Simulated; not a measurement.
The same ligand exchange along the group B, Al, Ga.

Calculated with an electronic-structure code (gas phase, PBE0-D4/def2-TZVP geometries, no zero-point term in ΔE). CCSD(T)/CBS is the MP2 limit (def2-TZVPP, def2-QZVPP) plus CCSD(T) − MP2 in def2-TZVPP, frozen cores. This one scheme is used for every species. Functionals use def2-TZVPP. B3LYP here is the variant with VWN-RPA as its local correlation; programs differ in this. For Ga outer-core shells are correlated without core-valence functions, which leaves a few kJ/mol of doubt a bond. Scalar relativity is left out up to krypton. One conformer a species, not always the lowest.

```csv
reaction,CCSD(T)/CBS(def2) (kcal/mol)
`CB(F)F` + CH₃OH → `COB(C)F` + H–F,?
`[CH3][Al]([F])[F]` + CH₃OH → `C[O][Al]([CH3])[F]` + H–F,11.7
`[CH3][Ga]([F])[F]` + CH₃OH → `C[O][Ga]([CH3])[F]` + H–F,7.4
```

Task: Fill in the missing values. (An estimate is asked.)

Result: Computed: `CB(F)F` + CH₃OH → `COB(C)F` + H–F: +2.9 kcal/mol.

Largest T1 diagnostic: 0.014, for `C[O][Ga]([CH3])[F]`.

Wall times of runs on species here: PBE0-D4/def2-TZVP vibrational analysis (8 runs), 1.2 s to 2.1 min each. They ran on 2 to 4 threads of various AMD EPYC and Arm Neoverse processors (where recorded), plus one NVIDIA H100 GPU for one of the runs. Some shared hosts and GPUs; development build.
